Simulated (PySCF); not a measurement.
## How methods differ on the ionisation energy of Rn

Rn [Rn] (1S) → Rn+ [Xe] 4f14 5d10 6s2 6p5 (2P), as a difference of total energies. All numbers are calculated (PySCF 2.14, a scalar-relativistic core potential, in def2-TZVPPD with the def2 core potential (60 electrons) (7s6p4d2f, 59 functions)). Correlated levels: valence: 5s2 5p6 5d10 frozen. The calculations carry no spin-orbit coupling.

```json
{"method": "UHF", "ionisation energy (eV)": "10.760", "difference from reference (eV)": "+0.012"}
{"method": "MP2 (valence)", "ionisation energy (eV)": "11.501", "difference from reference (eV)": "+0.753"}
{"method": "SCS-MP2 (valence)", "ionisation energy (eV)": "11.442", "difference from reference (eV)": "+0.694"}
{"method": "CCSD (valence)", "ionisation energy (eV)": "11.435", "difference from reference (eV)": "+0.687"}
{"method": "CCSD(T) (valence)", "ionisation energy (eV)": "11.472", "difference from reference (eV)": "+0.724"}
```

Reference: 10.748 eV (measured; NIST Atomic Spectra Database, ionization energies).

The reference lies between the lowest fine-structure levels, while these numbers refer to the centres of the terms.

Errors of the correlated levels include the incompleteness of this basis and the frozen core.
